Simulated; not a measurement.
Results of a calculation; reference values are marked as such.
Species: the fluorine ion F2+. Configuration: [He] 2s2 2p3 (the NIST ground configuration). Code: a radial shooting solver on a logarithmic mesh with Libxc functionals. Model: Dirac Kohn-Sham, B86b exchange with PBE correlation, spin-unpolarised, spherical densities, finite nucleus; open shells are shared between the two j in proportion to 2j + 1; Fermi nuclear charge, rms radius 2.8976 fm.

Unscreened Slater integrals over Kohn-Sham orbitals (cm^-1). Large and small components are both included.

integral           value
F0(2p3/2,2p3/2)   225220
F2(2p3/2,2p3/2)   103310
F0(2p3/2,2p1/2)   225400
G2(2p3/2,2p1/2)   103330
F0(2p3/2,2s1/2)   219950
G1(2p3/2,2s1/2)   133280
F0(2p3/2,1s1/2)   318470
G1(2p3/2,1s1/2)    38832
F0(2p1/2,2p1/2)   225570
F0(2p1/2,2s1/2)   220100
G1(2p1/2,2s1/2)   133300
F0(2p1/2,1s1/2)   319040
G1(2p1/2,1s1/2)    38950
F0(2s1/2,2s1/2)   216990
F0(2s1/2,1s1/2)   306700
G0(2s1/2,1s1/2)    23982
F0(1s1/2,1s1/2)  1174100

Cost: the calculation behind this took 0.05 s of wall time on one thread (processor not recorded).
